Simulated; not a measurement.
Born–Oppenheimer molecular dynamics of CH10AlNO2 (15 atoms, charge 0, multiplicity 1). It starts from a rough guess of a transition structure, not a stationary point.

These are results of UKS PBE0-D4/STO-3G, not measurements.

```
ensemble                      : NVE (velocity Verlet)
time step                     : 0.5 fs
steps asked                   : 150
starting velocities drawn for : 300 K
seed                          : 460153
```

Frames 0.5 fs apart, positions in Å, forces in eV/Å.

Velocities at 60 fs (Å/ps):

```
Al 3.64 -7.23 8.32
O -4.57 8.09 -1.33
C -4.43 6.86 -6.66
H 22.96 -12.83 18.00
H 2.42 -14.33 13.44
H -24.68 0.45 1.96
O 3.73 1.05 -15.96
H -0.41 2.01 -6.20
N -0.81 -0.09 7.21
H -22.42 4.72 -1.82
H 42.48 -10.66 -16.54
H 14.59 7.41 2.29
H -32.14 -1.46 -22.51
H 0.58 19.82 28.41
H -23.36 -27.06 13.90
```

```xyz
15
Properties=species:S:1:pos:R:3:forces:R:3 time_fs=60 energy_less_start_eV=-0.575 T=641
Al -1.046 1.351 -0.394 2.51 -4.30 1.49
O 0.340 -0.180 -0.687 -2.73 3.29 1.11
C 0.618 -0.302 -2.113 -0.30 1.05 1.76
H -2.378 0.745 -0.530 -0.68 -0.09 -0.40
H -0.691 2.725 -0.813 0.36 0.34 0.04
H -0.519 0.191 1.825 0.18 0.08 -0.24
O -0.965 1.183 1.609 -0.90 -2.79 -2.23
H 0.409 -1.013 0.691 -0.40 -0.61 -0.67
N 0.379 -1.201 1.767 -0.53 2.36 -0.06
H 1.579 -0.792 -2.212 0.78 -0.93 -0.45
H 0.776 0.695 -2.592 -0.38 -0.25 -0.19
H -0.160 -0.866 -2.657 -0.03 -0.07 -0.43
H -0.159 1.682 1.785 2.41 2.05 0.93
H -0.324 -1.914 2.135 1.49 0.12 -0.89
H 1.400 -1.366 2.053 -1.77 -0.22 0.23
15
Properties=species:S:1:pos:R:3:forces:R:3 time_fs=60.5 energy_less_start_eV=-0.578 T=644
Al -1.044 1.348 -0.390 2.60 -4.29 1.41
O 0.338 -0.176 -0.688 -2.68 3.27 1.04
C 0.616 -0.298 -2.116 -0.16 1.16 2.00
H -2.367 0.738 -0.521 -0.86 -0.16 -0.43
H -0.689 2.718 -0.806 0.37 0.42 0.02
H -0.531 0.191 1.826 0.32 0.12 -0.25
O -0.963 1.183 1.601 -1.68 -3.19 -2.31
H 0.408 -1.013 0.687 -0.41 -0.65 -0.42
N 0.378 -1.201 1.771 -0.75 2.50 -0.38
H 1.568 -0.791 -2.213 1.02 -1.11 -0.41
H 0.797 0.689 -2.600 -0.51 -0.12 -0.18
H -0.153 -0.863 -2.656 -0.31 -0.17 -0.60
H -0.172 1.684 1.775 3.12 2.43 1.13
H -0.321 -1.904 2.148 1.29 -0.03 -0.90
H 1.386 -1.380 2.060 -1.37 -0.18 0.28
15
Properties=species:S:1:pos:R:3:forces:R:3 time_fs=61 energy_less_start_eV=-0.625 T=672
Al -1.042 1.343 -0.386 2.65 -4.24 1.31
O 0.335 -0.171 -0.688 -2.63 3.22 0.95
C 0.614 -0.294 -2.119 0.07 1.17 2.18
H -2.358 0.731 -0.514 -0.98 -0.20 -0.46
H -0.687 2.713 -0.799 0.37 0.47 0.00
H -0.543 0.192 1.826 0.47 0.15 -0.25
O -0.961 1.183 1.593 -1.87 -3.18 -2.25
H 0.406 -1.014 0.682 -0.40 -0.67 -0.15
N 0.378 -1.200 1.774 -1.02 2.69 -0.78
H 1.560 -0.792 -2.216 1.13 -1.20 -0.35
H 0.816 0.683 -2.609 -0.62 0.00 -0.16
H -0.146 -0.860 -2.657 -0.55 -0.24 -0.73
H -0.178 1.692 1.768 3.21 2.42 1.20
H -0.316 -1.894 2.159 0.99 -0.23 -0.86
H 1.369 -1.394 2.068 -0.83 -0.16 0.35
15
Properties=species:S:1:pos:R:3:forces:R:3 time_fs=61.5 energy_less_start_eV=-0.717 T=725
Al -1.039 1.339 -0.381 2.66 -4.16 1.17
O 0.331 -0.166 -0.689 -2.56 3.16 0.85
C 0.611 -0.290 -2.121 0.37 1.06 2.29
H -2.352 0.724 -0.507 -1.05 -0.22 -0.48
H -0.683 2.708 -0.792 0.36 0.48 -0.01
H -0.553 0.193 1.826 0.63 0.15 -0.24
O -0.960 1.182 1.584 -1.45 -2.71 -2.02
H 0.404 -1.017 0.677 -0.37 -0.67 0.11
N 0.377 -1.199 1.778 -1.31 2.93 -1.22
H 1.555 -0.796 -2.219 1.08 -1.20 -0.27
H 0.834 0.677 -2.619 -0.70 0.11 -0.14
H -0.141 -0.857 -2.659 -0.73 -0.28 -0.80
H -0.176 1.705 1.763 2.66 1.97 1.10
H -0.309 -1.884 2.168 0.60 -0.48 -0.78
H 1.350 -1.408 2.077 -0.20 -0.15 0.43
15
Properties=species:S:1:pos:R:3:forces:R:3 time_fs=62 energy_less_start_eV=-0.824 T=788
Al -1.037 1.334 -0.377 2.62 -4.06 1.00
O 0.328 -0.160 -0.689 -2.47 3.07 0.74
C 0.609 -0.286 -2.123 0.69 0.83 2.31
H -2.348 0.716 -0.502 -1.05 -0.21 -0.49
H -0.679 2.704 -0.786 0.34 0.45 0.00
H -0.562 0.194 1.825 0.79 0.14 -0.21
O -0.959 1.181 1.575 -0.59 -1.91 -1.67
H 0.400 -1.022 0.672 -0.33 -0.65 0.35
N 0.376 -1.197 1.781 -1.58 3.19 -1.66
H 1.553 -0.803 -2.223 0.88 -1.10 -0.17
H 0.851 0.672 -2.628 -0.77 0.21 -0.11
H -0.138 -0.855 -2.664 -0.82 -0.26 -0.81
H -0.168 1.723 1.761 1.66 1.21 0.89
H -0.300 -1.876 2.175 0.17 -0.75 -0.67
H 1.330 -1.423 2.086 0.44 -0.15 0.51
15
Properties=species:S:1:pos:R:3:forces:R:3 time_fs=62.5 energy_less_start_eV=-0.916 T=842
Al -1.034 1.329 -0.372 2.53 -3.94 0.80
O 0.324 -0.154 -0.689 -2.37 2.96 0.61
C 0.607 -0.282 -2.124 1.01 0.49 2.24
H -2.347 0.708 -0.498 -0.99 -0.18 -0.48
H -0.674 2.702 -0.779 0.31 0.39 0.00
H -0.569 0.196 1.823 0.93 0.10 -0.19
O -0.958 1.180 1.565 0.41 -0.98 -1.25
H 0.396 -1.028 0.668 -0.27 -0.61 0.54
N 0.375 -1.195 1.784 -1.76 3.41 -2.03
H 1.552 -0.813 -2.227 0.58 -0.92 -0.06
H 0.865 0.667 -2.638 -0.82 0.28 -0.06
H -0.136 -0.854 -2.670 -0.83 -0.18 -0.75
H -0.155 1.744 1.761 0.52 0.32 0.61
H -0.290 -1.869 2.181 -0.27 -1.02 -0.55
H 1.312 -1.439 2.097 1.02 -0.15 0.55
15
Properties=species:S:1:pos:R:3:forces:R:3 time_fs=63 energy_less_start_eV=-0.976 T=878
Al -1.031 1.323 -0.367 2.38 -3.79 0.57
O 0.319 -0.147 -0.689 -2.26 2.83 0.47
C 0.605 -0.277 -2.125 1.28 0.07 2.09
H -2.348 0.699 -0.495 -0.87 -0.12 -0.47
H -0.668 2.700 -0.772 0.27 0.31 0.02
H -0.573 0.198 1.821 1.05 0.06 -0.15
O -0.957 1.179 1.556 1.34 -0.08 -0.81
H 0.391 -1.035 0.665 -0.20 -0.56 0.69
N 0.373 -1.193 1.786 -1.83 3.55 -2.26
H 1.553 -0.825 -2.232 0.22 -0.68 0.06
H 0.878 0.662 -2.648 -0.85 0.33 -0.01
H -0.137 -0.853 -2.678 -0.75 -0.05 -0.62
H -0.142 1.766 1.763 -0.53 -0.52 0.33
H -0.282 -1.865 2.185 -0.68 -1.23 -0.46
H 1.296 -1.454 2.110 1.42 -0.11 0.54
15
Properties=species:S:1:pos:R:3:forces:R:3 time_fs=63.5 energy_less_start_eV=-1.012 T=900
Al -1.027 1.317 -0.362 2.19 -3.63 0.32
O 0.315 -0.140 -0.689 -2.13 2.68 0.33
C 0.604 -0.273 -2.126 1.47 -0.38 1.87
H -2.351 0.690 -0.493 -0.71 -0.04 -0.45
H -0.661 2.700 -0.765 0.23 0.19 0.04
H -0.575 0.200 1.819 1.14 0.01 -0.12
O -0.956 1.177 1.546 2.09 0.66 -0.38
H 0.386 -1.044 0.664 -0.11 -0.51 0.77
N 0.371 -1.189 1.789 -1.77 3.53 -2.30
H 1.555 -0.839 -2.236 -0.16 -0.41 0.17
H 0.888 0.658 -2.658 -0.87 0.36 0.05
H -0.139 -0.852 -2.688 -0.60 0.13 -0.43
H -0.130 1.786 1.766 -1.37 -1.22 0.08
H -0.275 -1.864 2.188 -0.98 -1.34 -0.41
H 1.283 -1.470 2.123 1.59 -0.03 0.45
15
Properties=species:S:1:pos:R:3:forces:R:3 time_fs=64 energy_less_start_eV=-1.042 T=919
Al -1.024 1.311 -0.357 1.96 -3.45 0.04
O 0.309 -0.133 -0.689 -1.99 2.51 0.18
C 0.602 -0.268 -2.126 1.57 -0.83 1.61
H -2.356 0.680 -0.493 -0.51 0.06 -0.42
H -0.654 2.700 -0.758 0.18 0.07 0.07
H -0.575 0.202 1.816 1.19 -0.03 -0.10
O -0.954 1.176 1.536 2.62 1.19 0.02
H 0.380 -1.054 0.664 -0.03 -0.44 0.80
N 0.369 -1.185 1.790 -1.60 3.31 -2.11
H 1.556 -0.853 -2.240 -0.50 -0.14 0.28
H 0.897 0.656 -2.668 -0.87 0.36 0.13
H -0.143 -0.851 -2.699 -0.42 0.32 -0.21
H -0.120 1.804 1.768 -1.97 -1.73 -0.12
H -0.270 -1.867 2.190 -1.16 -1.32 -0.43
H 1.274 -1.486 2.138 1.51 0.13 0.27
15
Properties=species:S:1:pos:R:3:forces:R:3 time_fs=64.5 energy_less_start_eV=-1.079 T=941
Al -1.020 1.304 -0.353 1.71 -3.26 -0.25
O 0.304 -0.125 -0.688 -1.83 2.32 0.02
C 0.601 -0.264 -2.126 1.58 -1.22 1.33
H -2.362 0.671 -0.493 -0.29 0.16 -0.39
H -0.647 2.699 -0.751 0.13 -0.06 0.10
H -0.571 0.204 1.813 1.20 -0.05 -0.08
O -0.952 1.174 1.526 2.95 1.49 0.39
H 0.374 -1.065 0.667 0.07 -0.38 0.76
N 0.367 -1.181 1.792 -1.36 2.88 -1.72
H 1.556 -0.868 -2.243 -0.79 0.12 0.38
H 0.903 0.654 -2.678 -0.85 0.34 0.21
H -0.147 -0.849 -2.710 -0.22 0.51 0.03
H -0.116 1.817 1.771 -2.32 -2.04 -0.28
H -0.268 -1.872 2.191 -1.18 -1.16 -0.52
H 1.269 -1.502 2.153 1.23 0.34 0.01
15
Properties=species:S:1:pos:R:3:forces:R:3 time_fs=65 energy_less_start_eV=-1.132 T=973
Al -1.016 1.297 -0.348 1.43 -3.05 -0.55
O 0.298 -0.117 -0.688 -1.66 2.12 -0.13
C 0.601 -0.260 -2.126 1.51 -1.54 1.07
H -2.369 0.662 -0.494 -0.07 0.26 -0.35
H -0.639 2.699 -0.744 0.07 -0.19 0.12
H -0.565 0.206 1.810 1.16 -0.05 -0.07
O -0.950 1.173 1.517 3.10 1.59 0.72
H 0.369 -1.077 0.671 0.16 -0.31 0.66
N 0.364 -1.176 1.793 -1.13 2.29 -1.16
H 1.554 -0.883 -2.245 -1.00 0.35 0.46
H 0.908 0.652 -2.687 -0.82 0.30 0.29
H -0.153 -0.846 -2.721 -0.03 0.68 0.26
H -0.117 1.825 1.772 -2.46 -2.17 -0.38
H -0.269 -1.880 2.191 -1.06 -0.88 -0.66
H 1.267 -1.517 2.168 0.81 0.59 -0.28
15
Properties=species:S:1:pos:R:3:forces:R:3 time_fs=65.5 energy_less_start_eV=-1.201 T=1014
Al -1.012 1.290 -0.343 1.15 -2.83 -0.86
O 0.292 -0.108 -0.688 -1.48 1.90 -0.27
C 0.600 -0.256 -2.125 1.36 -1.76 0.82
H -2.376 0.654 -0.496 0.14 0.36 -0.31
H -0.631 2.698 -0.736 0.02 -0.31 0.15
H -0.556 0.207 1.807 1.08 -0.03 -0.08
O -0.947 1.173 1.507 3.09 1.47 1.02
H 0.363 -1.090 0.677 0.25 -0.24 0.51
N 0.361 -1.171 1.794 -0.95 1.59 -0.52
H 1.550 -0.897 -2.247 -1.12 0.54 0.52
H 0.910 0.652 -2.695 -0.77 0.26 0.38
H -0.158 -0.841 -2.732 0.12 0.82 0.47
H -0.125 1.829 1.773 -2.40 -2.11 -0.42
H -0.272 -1.890 2.189 -0.85 -0.50 -0.82
H 1.267 -1.531 2.183 0.35 0.85 -0.58
```

Of the whole run (75 fs, mean temperature of the second half 982 K): The conserved energy stayed within 0.49 meV per atom of its start (net change -0.24 meV per atom), so the integration is sound. The kinetic energy rose, since the run started high on the potential surface and went downhill. It ends in pieces (CH7AlO2 + H3N), so much of that is their flight and rotation, not heat. A run of 0.075 ps of so small a system gives no equilibrium averages. The orbitals were unrestricted but ended closed-shell. Limits of this set-up: minimal basis.

The run took 9 min on 1 thread of Arm Neoverse V2 (shared host), peak memory 0.15 GiB.
